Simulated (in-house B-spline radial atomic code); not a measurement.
Spin-orbit splittings of orbital energies (j = l + 1/2 less j = l - 1/2) and ratios of mean radii (lower j over upper j) along the 30-electron series, configuration [Ar] 3d10 4s2. Computed with a B-spline radial code for spherical atoms: Dirac-Hartree-Fock, average of the configuration, finite nuclei.

| ion | Z | splitting of 3p (eV) | radius ratio of 3p | splitting of 2p (eV) | radius ratio of 2p | splitting of 3d (eV) | radius ratio of 3d |
| --- | --- | --- | --- | --- | --- | --- | --- |
| Au49+ | 79 | 431.07 | 0.92295 | 1846.82 | 0.87258 | 92.841 | 0.97333 |
| Hg50+ | 80 | 459.13 | 0.92075 | 1959.64 | 0.86892 | 98.622 | 0.97262 |
| Tl51+ | 81 | 488.71 | 0.9185 | 2078.25 | 0.86518 | 104.67 | 0.9719 |
| Pb52+ | 82 | 519.88 | 0.9162 | 2202.92 | 0.86137 | 111 | 0.97117 |
| Bi53+ | 83 | 552.7 | 0.91386 | 2333.91 | 0.85748 | 117.62 | 0.97043 |
| Po54+ | 84 | 587.27 | 0.91146 | 2471.52 | 0.85352 | 124.53 | 0.96967 |
| At55+ | 85 | 623.66 | 0.909 | 2616.09 | 0.84947 | 131.75 | 0.96891 |
| Rn56+ | 86 | 661.95 | 0.9065 | 2767.84 | 0.84535 | 139.29 | 0.96814 |
| Fr57+ | 87 | 702.26 | 0.90394 | 2927.24 | 0.84114 | 147.14 | 0.96735 |
| Ra58+ | 88 | 744.65 | 0.90132 | 3094.57 | 0.83684 | 155.34 | 0.96656 |
| Ac59+ | 89 | 789.26 | 0.89864 | 3270.27 | 0.83246 | 163.87 | 0.96575 |
| Th60+ | 90 | 836.14 | 0.8959 | 3454.59 | 0.82799 | 172.76 | 0.96493 |
| Pa61+ | 91 | 885.47 | 0.8931 | 3648.18 | 0.82343 | 182.02 | 0.9641 |
| U62+ | 92 | 937.29 | 0.89024 | 3851.17 | 0.81878 | 191.65 | 0.96327 |
| Np63+ | 93 | 991.83 | 0.8873 | 4064.42 | 0.81403 | 201.66 | 0.96242 |
| Pu64+ | 94 | 1049.09 | 0.88431 | 4287.96 | 0.80919 | 212.07 | 0.96155 |
| Am65+ | 95 | 1109.32 | 0.88124 | 4522.69 | 0.80424 | 222.89 | 0.96068 |
| Cm66+ | 96 | 1172.66 | 0.8781 | 4769.16 | 0.79919 | 234.12 | 0.9598 |

Problem. With what power of Z does the column «splitting of 3p (eV)» change over this range?

Solution. A fit of the logarithm of its size against log Z from Z = 79 to 96 has slope 5.13. An unscreened hydrogenic electron would give 4 at low Z; screening and relativity both raise the apparent power.

Run times: 18 timed runs behind this needed 0.42 to 1.1 s of wall time each (median 0.58 s), on one thread (processor not recorded).
